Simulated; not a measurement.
Neutral californium inside a hard spherical wall (all orbitals vanish at R), configuration held at [Rn] 5f10 7s2 and not refilled when levels cross. Method: scalar-relativistic Kohn-Sham, PBE, spin-polarised, spherical densities, finite nucleus; open shells are filled with parallel spins first (spin-orbit coupling, left out, can overturn this in heavy ions); Fermi nuclear charge, rms radius 5.84 fm (estimated from 0.836 A^(1/3) + 0.57 fm); computed with a radial shooting solver on a logarithmic mesh with Libxc functionals. Eigenvalues in eV for spin up, with the zero of energy where the potential of the charges vanishes at infinity; a dash marks a level that is unbound or too diffuse for the functional's potential to be trusted. A positive occupied level is held by the wall or, in an anion where self-interaction has pushed it up, behind a barrier. The pressure on the wall is -dE/dV.

R (bohr) = free: E (hartree) -32913.0336; kinetic (hartree) 39784.303; e(6s) -57.011; e(6p) -24.823; e(5f) -5.060; e(7s) -4.054; e(6d, empty) -0.917; e(7p, empty) -0.897; pressure (GPa) 0
R (bohr) = 20: E (hartree) -32913.0336; kinetic (hartree) 39784.303; e(6s) -57.011; e(6p) -24.823; e(5f) -5.060; e(7s) -4.054; e(6d, empty) -0.917; e(7p, empty) -0.895; pressure (GPa) < 0.0001
R (bohr) = 12: E (hartree) -32913.0334; kinetic (hartree) 39784.307; e(6s) -56.986; e(6p) -24.798; e(5f) -5.036; e(7s) -4.035; e(6d, empty) -0.879; e(7p, empty) -0.761; pressure (GPa) 0.00429
R (bohr) = 8: E (hartree) -32913.0199; kinetic (hartree) 39784.411; e(6s) -56.465; e(6p) -24.284; e(5f) -4.523; e(7s) -3.556; e(6d, empty) -0.303; e(7p, empty) 0.490; pressure (GPa) 0.484
R (bohr) = 7: E (hartree) -32912.9976; kinetic (hartree) 39784.544; e(6s) -55.952; e(6p) -23.785; e(5f) -4.018; e(7s) -2.986; e(6d, empty) 0.266; e(7p, empty) 1.686; pressure (GPa) 1.66
R (bohr) = 6: E (hartree) -32912.9382; kinetic (hartree) 39784.849; e(6s) -55.029; e(6p) -22.903; e(5f) -3.103; e(7s) -1.741; e(6d, empty) 1.348; e(7p, empty) 4.094; pressure (GPa) 6.13
R (bohr) = 4: E (hartree) -32912.1825; kinetic (hartree) 39788.227; e(6s) -49.509; e(6p) -17.805; e(5f) 2.616; e(7s) 9.525; e(6d, empty) 8.775; e(7p, empty) 22.805; pressure (GPa) 159
R (bohr) = 2.5: E (hartree) -32903.9559; kinetic (hartree) 39821.898; e(6s) -24.236; e(6p) 10.112; e(5f) 31.192; e(7s) 86.094; e(6d, empty) 50.263; e(7p, empty) 124.08; pressure (GPa) 6600
R (bohr) = 2: E (hartree) -32886.9394; kinetic (hartree) 39884.159; e(6s) 10.574; e(6p) 54.546; e(5f) 66.500; e(7s) 200.90; e(6d, empty) 112.46; e(7p, empty) 260.64; pressure (GPa) 35100

Time and hardware: 9 timed runs behind this needed 0.38 to 0.51 s of wall time each (median 0.47 s), on one thread (processor not recorded).
